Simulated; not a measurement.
Coulomb parameter of the 6d shell of the hassium ion Hs3+ in the model configuration [Rn] 5f14 6d2 7s1 7p2, as a second difference U = [E(n + 1) + E(n - 1) - 2 E(n)] / (1)^2 with all orbitals relaxed. "Bare": the charge of the atom changes with n. "Screened": the 7p shell takes up the change at fixed total charge, which measures U(6d,6d) + U(7p,7p) - 2 U(6d,7p). All-electron calculation, Dirac Kohn-Sham, PBE, spin-unpolarised, spherical densities, finite nucleus; open shells are shared between the two j in proportion to 2j + 1; Fermi nuclear charge, rms radius 5.97 fm (estimated from 0.836 A^(1/3) + 0.57 fm). Program: a radial shooting solver on a logarithmic mesh with Libxc functionals.

| case | configuration | E - E(n) (eV) |
|---|---|---|
| start | [Rn] 5f14 6d2 7s1 7p2 | 0.000 |
| bare +1 | [Rn] 5f14 6d3 7s1 7p2 | -34.131 |
| bare -1 | [Rn] 5f14 6d1 7s1 7p2 | 45.703 |
| screened +1 | [Rn] 5f14 6d3 7s1 7p1 | -13.533 |
| screened -1 | [Rn] 5f14 6d1 7s1 7p3 | 14.933 |

U(bare) = 11.572 eV, U(screened by 7p) = 1.400 eV, against the Slater integral F0(6d,6d) = 13.838 eV with frozen orbitals.

Run times: 5 timed runs behind this took 0.32 s of wall time each, on one thread (processor not recorded).
